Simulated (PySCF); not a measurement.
Multinuclear NMR of C₇H₁₃NSi

Mapped SMILES: `[CH2:1]=[C:2]([SiH2:3]/[N:4]=[CH:5]\[CH3:6])[CH:7]1[CH2:8][CH2:9]1`. Hydrogens are named by the atom that carries them. Ha(C8), Ha(C9) are cis to C2 on the ring; Ha(C1) is cis to Si3; Hb(C8), Hb(C9) are trans to C2 on the ring; Hb(C1) is trans to Si3.

Gas phase, relativity neglected, one conformer, averaged over atoms made equivalent by symmetry, fast rotation or ring inversion. NMR shieldings at PBE0/pcSseg-1/GIAO; PBE0-D3(BJ)/def2-SVP geometry; PySCF.

Q: Where does ²⁹Si resonate?

A: 
```csv
atoms,environment,σ (ppm),δ (ppm)
Si3,"silicon bonded to C, N, 2 H",414.8,-65.9
```

Shieldings were converted by a linear fit to measured shifts: ²⁹Si: δ = 279.39 − 0.832σ (rms 9.7 ppm, 87 shifts, 23.4 ppm with the 5 outliers that the fit left out vs TMS, solution or neat liquid). Occasional misses reach two or three times the rms, and more in compound classes unlike the fitted ones.

On a 600 MHz spectrometer ²⁹Si resonates near 119.2 MHz, so 1 ppm is 119.2 Hz.

Q: Where does ¹⁵N resonate?

A: 
```tsv
atoms	environment	σ (ppm)	δ (ppm)
N4	imine nitrogen	-110.6	-49.2
```

Shieldings were converted by a linear fit to measured shifts: ¹⁵N: δ = -150.45 − 0.916σ (rms 7.2 ppm, 79 shifts vs CH3NO2, solution or neat liquid). A few per cent of atoms miss by over 2 rms, more outside the fitted compound classes.

On a 400 MHz spectrometer ¹⁵N resonates near 40.5 MHz, so 1 ppm is 40.5 Hz.

The PBE0/pcSseg-1 NMR shielding run behind this (22 atoms in its input) took 35 s of wall time on one thread of Arm Neoverse V2, with a peak memory of 1 GiB. The host was shared with other jobs.
